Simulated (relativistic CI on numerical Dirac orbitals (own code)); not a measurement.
# Forbidden lines of Og LXIII

Calculated at this level of theory: Dirac-Coulomb-Breit CI, orbitals from a KLI potential per configuration, QED by a radiative potential, unscaled Slater integrals (own radial code, finite nucleus).

CI space (outside the closed core [Ar] 3d10): 4s²4p⁶4d¹⁰4f¹⁰, 4s²4p⁶4d⁹4f¹¹, 4s²4p⁶4d⁸4f¹², 4s²4p⁶4d¹⁰4f⁹5s, 4s²4p⁶4d¹⁰4f⁸5s², 4s²4p⁵4d¹⁰4f¹¹, 4s²4p⁴4d¹⁰4f¹², 4s4p⁶4d¹⁰4f¹¹, 4s²4p⁵4d⁹4f¹², 4p⁶4d¹⁰4f¹², 4s4p⁶4d⁹4f¹². Levels of other configurations are missing.

```tsv
λ vac (Å)	Lower	Upper	Type	A (s⁻¹)	gf	Branching (%)
203.38	4s²4p⁶4d¹⁰4f¹⁰ ⁵I8 [1]	4s²4p⁶4d¹⁰4f¹⁰ ³L9 [14]	M1	1.77e+05	2.08e-05	99.5
203.63	4s²4p⁶4d¹⁰4f¹⁰ ³G5 [2]	4s²4p⁶4d¹⁰4f¹⁰ ³G5 [24]	M1	2.83e+05	1.94e-05	53.1
224.16	4s²4p⁶4d¹⁰4f¹⁰ ³H6 [4]	4s²4p⁶4d¹⁰4f¹⁰ ³H6 [25]	M1	7.31e+05	7.16e-05	99.2
224.70	4s²4p⁶4d¹⁰4f¹⁰ ⁵I8 [1]	4s²4p⁶4d¹⁰4f¹⁰ ⁵I8 [10]	M1	1.35e+06	1.73e-04	100.0
234.01	4s²4p⁶4d¹⁰4f¹⁰ ³H6 [4]	4s²4p⁶4d¹⁰4f¹⁰ ¹I6 [23]	M1	1.86e+05	1.99e-05	76.4
235.38	4s²4p⁶4d¹⁰4f¹⁰ ³F4 [6]	4s²4p⁶4d¹⁰4f¹⁰ ⁵D3 [28]	M1	8.54e+05	4.97e-05	60.8
236.39	4s²4p⁶4d¹⁰4f¹⁰ ³F4 [6]	4s²4p⁶4d¹⁰4f¹⁰ ³H4 [26]	M1	5.07e+05	3.82e-05	80.5
240.29	4s²4p⁶4d¹⁰4f¹⁰ ³G5 [2]	4s²4p⁶4d¹⁰4f¹⁰ ³H6 [13]	M1	4.48e+05	5.04e-05	62.9
240.54	4s²4p⁶4d¹⁰4f¹⁰ ³D2 [3]	4s²4p⁶4d¹⁰4f¹⁰ ⁵S2 [17]	M1	1.22e+06	5.28e-05	91.8
242.02	4s²4p⁶4d¹⁰4f¹⁰ ³D2 [3]	4s²4p⁶4d¹⁰4f¹⁰ ⁵F3 [16]	M1	7.95e+05	4.89e-05	66.7
242.03	4s²4p⁶4d¹⁰4f¹⁰ ³D2 [3]	4s²4p⁶4d¹⁰4f¹⁰ ³D1 [15]	M1	1.51e+06	3.97e-05	95.9
243.72	4s²4p⁶4d¹⁰4f¹⁰ ⁵I8 [1]	4s²4p⁶4d¹⁰4f¹⁰ ⁵I7 [9]	M1	2.21e+06	2.96e-04	96.4
244.67	4s²4p⁶4d¹⁰4f¹⁰ ³G5 [2]	4s²4p⁶4d¹⁰4f¹⁰ ³G4 [12]	M1	1.79e+06	1.44e-04	90.3
245.47	4s²4p⁶4d¹⁰4f¹⁰ ³G5 [2]	4s²4p⁶4d¹⁰4f¹⁰ ⁵F5 [11]	M1	9.22e+05	9.17e-05	59.4
252.61	4s²4p⁶4d¹⁰4f¹⁰ ³H6 [4]	4s²4p⁶4d¹⁰4f¹⁰ ⁵G5 [19]	M1	9.92e+05	1.04e-04	64.5
254.07	4s²4p⁶4d¹⁰4f¹⁰ ³F4 [5]	4s²4p⁶4d¹⁰4f¹⁰ ³F3 [22]	M1	1.18e+06	8.02e-05	69.2
259.84	4s²4p⁶4d¹⁰4f¹⁰ ³F4 [6]	4s²4p⁶4d¹⁰4f¹⁰ ⁵D4 [21]	M1	7.84e+05	7.14e-05	90.8
263.95	4s²4p⁶4d¹⁰4f¹⁰ ³F4 [5]	4s²4p⁶4d¹⁰4f¹⁰ ⁵G5 [19]	M1	3.26e+05	3.74e-05	21.2
278.44	4s²4p⁶4d¹⁰4f¹⁰ ³H6 [4]	4s²4p⁶4d¹⁰4f¹⁰ ³H6 [13]	M1	2.58e+05	3.89e-05	36.2
285.43	4s²4p⁶4d¹⁰4f¹⁰ ³H6 [4]	4s²4p⁶4d¹⁰4f¹⁰ ⁵F5 [11]	M1	4.63e+05	6.21e-05	29.8
```

Terms are leading LS components. Brackets give the number of a level in order of energy, since labels repeat. The list gives strong lines, with weight on those to low levels, among the lowest 200 of 2989 levels, so that lines to higher ones, which can be the strongest, are missing. Levels whose partners in the same complex of configurations lie outside the list can be far off, and so can their lines. Rates are taken at the computed energies, electric ones in the length gauge.

At this charge energies of transitions that change n are usually good to better than 1 %, and those within a shell (Δn = 0) to a few per cent.

LS names give the leading component of a level, which can be under half, so a name can repeat, a term be missing and a line seem to break the LS rules.

Timing: the run behind this needed 1.2 s of wall time on one thread (processor not recorded).
